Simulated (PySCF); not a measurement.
Family: (AlN)n clusters. All species are isolated molecules in the gas phase. Each species was relaxed from one start; no search for lower structures was made at this level. Multiplicities of some members were assumed. All members: neutral, multiplicity 1. Level: B3LYP-D3(BJ)/def2-SVP // PBE0-D3(BJ)/def2-SVP (PySCF), beside PBE-D3(BJ)/def2-SVP // PBE0-D3(BJ)/def2-SVP (PySCF) at the same geometries. B3LYP has the VWN-RPA correlation part, as in Gaussian.  A name that tells of a start says where the relaxation began, not where it ended. Orbital energies are measured against the vacuum level.

| species | HOMO, PBE (eV) | HOMO, B3LYP-D3(BJ) (eV) |
|---|---|---|
| Al12N12 cluster started as a cage of squares and hexagons | -5.61 | -6.52 |
| Al3N3 cluster started as a six-membered ring | -5.58 | withheld |
| Al2N2 cluster started as a rhombus | -5.37 | -6.19 |
| Al4N4 cluster started as a cube | -5.26 | -6.14 |
| Al9N9 cluster started as three stacked hexagons | -5.24 | -6.12 |

### Question
Fit y = a + b·x, y being the HOMO at the first level, to the 4 complete rows by least squares, with x = the PBE value in eV. Give a, b and the rms residual, and predict the withheld value.

### Answer
Means of the 4 rows: x̄ = -5.37, ȳ = -6.2425 eV. Σ(x − x̄)² = 0.0866 and Σ(x − x̄)(y − ȳ) = 0.0938, so b = 1.083 and a = ȳ − b·x̄ = -0.427 eV. The rms residual is 0.030 eV. At x = -5.58 the line gives -6.47 eV. The run for Al3N3 cluster started as a six-membered ring gave -6.46 eV, so the line is off by 0.01 eV, within twice the rms residual.

Codes: PySCF.
